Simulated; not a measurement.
Calculated with an electronic-structure code (gas phase, PBE0-D4/def2-TZVP geometries, no zero-point term in ΔE). CCSD(T)/CBS adds triple-zeta CCSD(T) − MP2 to the extrapolated MP2 energy (def2 sets, frozen cores). Functionals use def2-TZVPP. For Br, Ge outer-core shells are correlated without core-valence functions, which leaves a few kJ/mol of doubt a bond. Scalar relativity is left out up to krypton. One conformer a species, not always the lowest.

`C[CH2][Ge][NH2]` + `[AlH2][Br]` → `C[CH2][AlH][Br]` + `[NH2][GeH]`  (formal exchange of groups at a C–Ge bond)

```
          level  ΔE (kJ/mol)
        BLYP-D4        -11.8
        ωB97M-V        -14.7
           BLYP        -15.4
CCSD/def2-TZVPP         -9.2
```

(1) What does CCSD(T)/CBS give? (Estimate.)

Largest T1 diagnostic among the species: 0.015.

Results:

(1) Computed: -7.6 kJ/mol. The listed levels differ from it by -4.2, -7.1, -7.8, -1.6 kJ/mol.

At CCSD(T), def2-SVP lies −6.7 kJ/mol from the extrapolated value and def2-TZVPP −0.9 kJ/mol. In def2-TZVPP, CCSD(T) changes the Hartree–Fock value by +3.9 kJ/mol (the triples alone add +0.7 kJ/mol) and MP2 changes it by +6.5 kJ/mol. Leaving LDA and LC-ωPBE aside and taking each functional with its dispersion term where it has one, the values, not all of them listed here, spread over 4.7 kJ/mol, from ωB97M-V to revPBE-D4.

CCSD(T)/CBS has its own doubt, a few kJ/mol and more with outer-core shells, so smaller differences from it don't rank the levels.

Wall times of runs on species here (4 to 11 atoms): BLYP-D4/def2-TZVPP single point (4 runs), 0.8 to 1.6 s each on 2 to 4 threads; LC-wPBE/def2-TZVPP single point, 1.5 s on 4 threads; wB97M-V/def2-TZVPP single point (4 runs), 3.3 to 6 s each on 2 to 4 threads; PBE0-D4/def2-TZVP vibrational analysis (4 runs), 20 to 84 s each on 2 to 4 threads. They ran on AMD EPYC 7R13 or Intel Xeon 6975P-C (where recorded). Some hosts were shared, and the program was a development build.
